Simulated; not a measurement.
The numbers below are computed, except where a source is named.
The curium ion Cm4+, configuration [Hg] 5f6 6p5.5 6d0.5 (fractional occupations, a model configuration).

Code: a radial shooting solver on a logarithmic mesh with Libxc functionals. Model: scalar-relativistic Kohn-Sham, BLYP, spin-polarised, spherical densities, point nucleus; open shells are filled with parallel spins first (spin-orbit coupling, left out, can overturn this in heavy ions).

Energy parts (eV):
total: -849645.26
kinetic: 1020857.84
electron-nucleus: -2166493.26
Hartree: 309872.42
exchange-correlation: -13882.26

Orbitals (lengths in bohr, moments of r in powers of bohr; <r^-3> diverges for s and p1/2):
[
 {"orbital": "1s up", "occ.": "1", "eigenvalue (eV)": "-129038.4", "<r>": "0.01277", "<r^-3>": "-"},
 {"orbital": "1s down", "occ.": "1", "eigenvalue (eV)": "-129038.4", "<r>": "0.01277", "<r^-3>": "-"},
 {"orbital": "2s up", "occ.": "1", "eigenvalue (eV)": "-24564.44", "<r>": "0.05362", "<r^-3>": "-"},
 {"orbital": "2s down", "occ.": "1", "eigenvalue (eV)": "-24564.39", "<r>": "0.05362", "<r^-3>": "-"},
 {"orbital": "2p up", "occ.": "3", "eigenvalue (eV)": "-20069.02", "<r>": "0.05065", "<r^-3>": "57130"},
 {"orbital": "2p down", "occ.": "3", "eigenvalue (eV)": "-20068.96", "<r>": "0.05065", "<r^-3>": "57130"},
 {"orbital": "3s up", "occ.": "1", "eigenvalue (eV)": "-6321.157", "<r>": "0.1385", "<r^-3>": "-"},
 {"orbital": "3s down", "occ.": "1", "eigenvalue (eV)": "-6320.362", "<r>": "0.1385", "<r^-3>": "-"},
 {"orbital": "3p up", "occ.": "3", "eigenvalue (eV)": "-5087.212", "<r>": "0.1439", "<r^-3>": "14090"},
 {"orbital": "3p down", "occ.": "3", "eigenvalue (eV)": "-5086.373", "<r>": "0.1439", "<r^-3>": "14090"},
 {"orbital": "3d up", "occ.": "5", "eigenvalue (eV)": "-4092.916", "<r>": "0.1312", "<r^-3>": "1502"},
 {"orbital": "3d down", "occ.": "5", "eigenvalue (eV)": "-4092.249", "<r>": "0.1312", "<r^-3>": "1502"},
 {"orbital": "4s up", "occ.": "1", "eigenvalue (eV)": "-1684.534", "<r>": "0.2986", "<r^-3>": "-"},
 {"orbital": "4s down", "occ.": "1", "eigenvalue (eV)": "-1683.994", "<r>": "0.2986", "<r^-3>": "-"},
 {"orbital": "4p up", "occ.": "3", "eigenvalue (eV)": "-1282.537", "<r>": "0.3238", "<r^-3>": "3792"},
 {"orbital": "4p down", "occ.": "3", "eigenvalue (eV)": "-1282.081", "<r>": "0.3238", "<r^-3>": "3790"},
 {"orbital": "4d up", "occ.": "5", "eigenvalue (eV)": "-904.5198", "<r>": "0.3351", "<r^-3>": "371.5"},
 {"orbital": "4d down", "occ.": "5", "eigenvalue (eV)": "-904.0139", "<r>": "0.3351", "<r^-3>": "371.3"},
 {"orbital": "4f up", "occ.": "7", "eigenvalue (eV)": "-512.7918", "<r>": "0.3275", "<r^-3>": "84.55"},
 {"orbital": "4f down", "occ.": "7", "eigenvalue (eV)": "-512.0065", "<r>": "0.3274", "<r^-3>": "84.55"},
 {"orbital": "5s up", "occ.": "1", "eigenvalue (eV)": "-417.5268", "<r>": "0.6130", "<r^-3>": "-"},
 {"orbital": "5s down", "occ.": "1", "eigenvalue (eV)": "-414.9806", "<r>": "0.6115", "<r^-3>": "-"},
 {"orbital": "5p up", "occ.": "3", "eigenvalue (eV)": "-290.7811", "<r>": "0.6924", "<r^-3>": "941.8"},
 {"orbital": "5p down", "occ.": "3", "eigenvalue (eV)": "-287.5272", "<r>": "0.6904", "<r^-3>": "950.7"},
 {"orbital": "5d up", "occ.": "5", "eigenvalue (eV)": "-164.3112", "<r>": "0.8028", "<r^-3>": "76.91"},
 {"orbital": "5d down", "occ.": "5", "eigenvalue (eV)": "-160.4641", "<r>": "0.8004", "<r^-3>": "77.76"},
 {"orbital": "5f up", "occ.": "6", "eigenvalue (eV)": "-48.6463", "<r>": "1.136", "<r^-3>": "9.426"},
 {"orbital": "5f down", "occ.": "0", "eigenvalue (eV)": "-44.6651", "<r>": "1.153", "<r^-3>": "9.315"},
 {"orbital": "6s up", "occ.": "1", "eigenvalue (eV)": "-97.3220", "<r>": "1.314", "<r^-3>": "-"},
 {"orbital": "6s down", "occ.": "1", "eigenvalue (eV)": "-93.5436", "<r>": "1.324", "<r^-3>": "-"},
 {"orbital": "6p up", "occ.": "3", "eigenvalue (eV)": "-65.1634", "<r>": "1.591", "<r^-3>": "170.3"},
 {"orbital": "6p down", "occ.": "2.5", "eigenvalue (eV)": "-62.1400", "<r>": "1.614", "<r^-3>": "162.6"},
 {"orbital": "6d up", "occ.": "0.5", "eigenvalue (eV)": "-35.5710", "<r>": "2.175", "<r^-3>": "9.314"},
 {"orbital": "6d down", "occ.": "0", "eigenvalue (eV)": "-33.8072", "<r>": "2.246", "<r^-3>": "8.396"}
]

The highest occupied level is 6d up at -35.571 eV. The configuration is held as typed, so some empty levels lie below it. The density falls to 0.001 e/bohr^3 at r = 3.41 bohr. Spin moment in Bohr magnetons: 7. Summed over all electrons, <r^2> = 47.20 bohr^2, which gives a Langevin (diamagnetic) susceptibility term of -37.4 x 10^-6 cm^3/mol.

Run time: the calculation behind this took 5.6 s (wall time) on one thread (processor not recorded).
